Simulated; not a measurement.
Exchange energies: the exact (Fock) value of the Kohn-Sham orbitals and density-functional approximations, as 100 (|E| - |E exact|)/|E exact|, negative where the magnitude is too small. Species: Pb4+ [Xe] 4f14 5d10; Rf3+ [Rn] 5f14 7s1. Calculated with a radial shooting solver on a logarithmic mesh with Libxc functionals: non-relativistic Kohn-Sham, PBE, spin-polarised, spherical densities, point nucleus. Every spin shell is full or empty, so the densities are truly spherical. Functionals are evaluated on that one density, not self-consistently.

functional	Pb4+	Rf3+
exact (hartree)	-358.191	-527.299
LDA	-3.80	-3.35
B88	+0.03	+0.07
PBE	-0.37	-0.31
PBEsol	-1.81	-1.59
revPBE	-0.29	-0.24
PW91	+0.01	+0.06
WC	-0.65	-0.54
AM05	-3.60	-3.20
G96	+0.44	+0.50
EV93	-0.54	-0.55
APBE	+0.21	+0.21
TPSS	-0.46	-0.47
revTPSS	-0.92	-0.86
r2SCAN	-0.20	-0.23

Timing: of two timed runs behind this, the shorter needed 0.4 s of wall time and the longer 0.52 s, on one thread (processor not recorded).
